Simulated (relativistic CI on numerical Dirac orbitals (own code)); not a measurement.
**Slater and spin-orbit integrals, Md³⁷⁺**

Calculated at this level of theory: Dirac-Coulomb-Breit CI, orbitals from a KLI potential per configuration, model QED, unscaled Slater integrals (own radial code, finite nucleus).

Slater integrals F^k, G^k are unscaled and averaged over j, outside the closed core [Kr] 4d10; ζ comes from projecting the Hamiltonian with its Breit term on Σ l·s of the shell.

- 4f14.5s2.5p2: F^2(5p,5p) = 186090, ζ(5p) = 717880 cm⁻¹; <r>(5p) = 0.5592, <r^2>(5p) = 0.3504 (bohr units).
- 4f14.5s.5p3: F^2(5p,5p) = 186130, G^1(5s,5p) = 236320, ζ(5p) = 715860 cm⁻¹; <r>(5s) = 0.5159, <r^2>(5s) = 0.297, <r>(5p) = 0.559, <r^2>(5p) = 0.3502 (bohr units).
- 4f14.5s2.5p.5d: ζ(5p) = 719020, F^2(5p,5d) = 176880, G^1(5p,5d) = 219330, G^3(5p,5d) = 140490, ζ(5d) = 76816 cm⁻¹; <r>(5p) = 0.5591, <r^2>(5p) = 0.3504, <r>(5d) = 0.6005, <r^2>(5d) = 0.4058 (bohr units).

Averages of the first 10 configurations, taken without configuration mixing, which lowers the lowest level and can move excited configurations by several eV; other configurations of the list can lie among them:

```csv
Configuration,Parity,States,Average energy above the lowest level (eV)
4f14.5s2.5p2,even,15,177.5
4f14.5s.5p3,odd,40,354.6
4f14.5s2.5p.5d,odd,60,373.9
4f14.5p4,even,15,539.8
4f14.5s2.5d2,even,45,572.8
4f14.5s.5p2.5d,even,300,547.6
4f14.5s2.5p.5f,even,84,552.8
4f14.5s2.5p.5g,odd,108,710.4
4f14.5s.5p2.5f,odd,420,726.9
4f14.5p2.5d2,even,675,921.5
```

Run time: the calculation behind this needed 1.8 s on one thread (processor not recorded).
